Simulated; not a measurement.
**Ligand exchange: SiH3(CH3) + Y(CH3)F2 → SiH3F + Y(CH3)2F**

Species: SiH3(CH3) (methylsilane), singlet; Y(CH3)F2, singlet; SiH3F `F[SiH3]`, singlet; Y(CH3)2F, singlet. The partners trade CH3 for F: Si–CH3 and Y–F bonds give way to Si–F and Y–CH3.

Shapes, held fixed at every level: PBE0-D4/def2-TZVP. Programs: an electronic-structure code. Electronic energies: no zero-point or thermal term.

| level | kind | ΔE (kJ/mol) | less CCSD(T)/def2-TZVPP | core time (sum over the molecules) |
| --- | --- | --- | --- | --- |
| HF/def2-TZVPP | Hartree–Fock | +119.3 | -2.1 | – |
| SPW92/def2-TZVPP | LDA | +133.5 | +12.1 | 10 s |
| PBE-D4/def2-TZVPP | GGA | +136.2 | +14.8 | 19 s |
| wB97X-V/def2-TZVPP | range-separated hybrid | +134.2 | +12.8 | 59 s |
| B2PLYP/def2-TZVPP | double hybrid | +127.1 | +5.7 | 37 s |
| CCSD(T)/def2-SVP | coupled cluster or CI | +161.1 | +39.7 | 33 s |
| CCSD/def2-SVP | coupled cluster or CI | +160.0 | +38.6 | – |
| CCSD(T)/def2-TZVPP | coupled cluster or CI | +121.4 | 0.0 | 8.8 min |

The highest level, CCSD(T)/def2-TZVPP, gives ΔE = +121.4 kJ/mol; the levels span +119.3 to +161.1. The column of differences is taken from that level and isn't an error. No measured value is set beside it here. For atoms past krypton def2 sets carry core potentials with scalar relativity. Correlated rows may include outer-core shells of Y, which these sets cover unevenly. Core time is wall time times threads, on shared x86 and Arm servers, and rough.

Time and hardware: 26 timed runs behind this (inputs of 5 to 10 atoms) needed 0.25 to 90 s of wall time each (median 2.1 s), on 2 to 4 threads of Arm Neoverse V2 or Intel Xeon Platinum 8259CL (where recorded). For example: PBE-D4/def2-TZVPP single point (4 runs), 0.65 to 2.6 s each; CCSD(T)/def2-TZVPP single point (4 runs), 1.4 to 90 s each. This isn't a like-for-like benchmark. Some hosts were shared, and the program was a development build.
